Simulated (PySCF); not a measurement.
# Finite-field polarisability of Ra⁺ (radium, charge +1)

[Rn] 7s1, 2S determinant. Computed with PySCF 2.14 in ANO-RCC-VTZP (9s8p5d3f2g, 97 functions), with scalar relativity by spin-free X2C-1e. Frozen: [Xe] 4f14 5d10. Energy changes in a uniform field (μhartree):

```json
{"axis": "x", "F (au)": "0.0012", "HF": "-102.275", "MP2": "-72.309", "CCSD": "-81.289", "CCSD(T)": "-79.350"}
{"axis": "x", "F (au)": "0.0024", "HF": "-409.842", "MP2": "-289.605", "CCSD": "-325.640", "CCSD(T)": "-317.851"}
```

Derive α along x at CCSD(T) from the two fields.

With ΔE = −αF²/2 − γF⁴/24, α = −(16 ΔE(F) − ΔE(2F))/(6F²) = 110.2 bohr³.

And the mean polarisability at each level?

HF 142.0, MP2 100.4, CCSD 112.8, CCSD(T) 110.2 bohr³.

The basis has no added diffuse functions, which lowers α.
